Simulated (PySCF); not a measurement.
Isomers of C7H11FO2, one GFN2-xTB conformer each. Single-point energies are computed at PBE0/pcSseg-1 (PySCF, gas phase, no added dispersion term), electronic only.

Task: Rank them by PBE0/pcSseg-1 energy, lowest first (kcal/mol).
A. `[CH3:1][O:2][C:3]1([C:4](=[O:5])[F:6])[CH2:7][CH2:8][CH2:9][CH2:10]1` with C1–O2–C3–C4 62°, O2–C3–C4–O5 7°, O2–C3–C7–C8 -131°, C3–C7–C8–C9 35°, C7–C8–C9–C10 -43°, C8–C9–C10–C3 34°
B. `[CH3:1][CH2:2][C@@H:3]([F:4])[C:5](=[O:6])[O:7][CH:8]1[CH2:9][CH2:10]1` with C1–C2–C3–F4 -64°, C2–C3–C5–O6 69°, C3–C5–O7–C8 179°, C5–O7–C8–C9 147°
C. `[CH3:1][O:2]/[CH:3]=[C:4](/[C:5](=[O:6])[F:7])[CH:8]([CH3:9])[CH3:10]` with C1–O2–C3–C4 177°, C3–C4–C5–O6 177°, C3–C4–C8–C9 122°
D. `[CH3:1][O:2][C@@H:3]1[CH2:4][C@H:5]([F:6])[CH2:7][C@@H:8]2[O:9][C@H:10]12` with C1–O2–C3–C4 -170°, O2–C3–C4–C5 -179°, C3–C4–C5–F6 -171°, C4–C5–C7–C8 -45°, C5–C7–C8–O9 80°
E. `[CH3:1][CH2:2][C@@:3]1([O:4][CH3:5])[CH2:6][C@H:7]1[C:8](=[O:9])[F:10]` with C1–C2–C3–O4 58°, C2–C3–O4–C5 73°, C6–C7–C8–O9 21°
F. `[CH3:1][O:2][C@@H:3]1[CH2:4][CH2:5][CH2:6][C@@H:7]1[C:8](=[O:9])[F:10]` with C1–O2–C3–C4 -83°, C6–C7–C8–O9 -6°, O2–C3–C4–C5 -80°, C3–C4–C5–C6 -43°, C4–C5–C6–C7 33°, C5–C6–C7–C8 108°

Result: F (0.0), A (2.1), C (8.3), E (17.0), B (17.9), D (34.2).

As drawn, the lowest has a C=O bond, which the highest lacks; the highest has a three-membered ring, which the lowest lacks. Neighbours under 2.5 kcal/mol apart (CO[C@@H]1CCC[C@@H]1C(=O)F and COC1(C(=O)F)CCCC1; CC[C@@]1(OC)C[C@H]1C(=O)F and CC[C@@H](F)C(=O)OC1CC1) can change places with a better method, another conformer or zero-point energy. GFN2-xTB itself gives, in the same order: 0.0, 0.7, 13.2, 17.0, 13.8, 15.5. Both levels put the same isomer lowest; measured from each level's own lowest isomer, the values differ by up to 18.7 kcal/mol (CO[C@@H]1C[C@H](F)C[C@@H]2O[C@@H]21: 15.5 against 34.2).

Task: Which frontier levels, dipoles and rotational constants go with these structures?

Result: 
| SMILES | HOMO (eV, PBE0/pcSseg-1) | LUMO (eV) | dipole (D) | A, B, C (MHz) |
| --- | --- | --- | --- | --- |
| CO[C@@H]1CCC[C@@H]1C(=O)F | -7.75 | -0.03 | 4.23 | 1632, 1342, 892.4 |
| COC1(C(=O)F)CCCC1 | -7.75 | -0.42 | 2.83 | 1777, 1271, 964.5 |
| CO/C=C(/C(=O)F)C(C)C | -7.21 | -1.33 | 5.34 | 1575, 983.8, 698.4 |
| CC[C@@]1(OC)C[C@H]1C(=O)F | -7.88 | -0.53 | 3.96 | 2133, 904.6, 798.4 |
| CC[C@@H](F)C(=O)OC1CC1 | -8.01 | 0.11 | 1.07 | 2267, 773.9, 760.1 |
| CO[C@@H]1C[C@H](F)C[C@@H]2O[C@@H]21 | -7.47 | 1.15 | 3.43 | 2214, 985.1, 743.6 |

Cost: 6 timed runs behind this (PBE0/pcSseg-1 NMR shielding; inputs of 21 atoms) needed 40 to 95 s of wall time each (median 46 s), on one thread of various Arm Neoverse processors (where recorded). Some hosts were shared, so the times are rough.
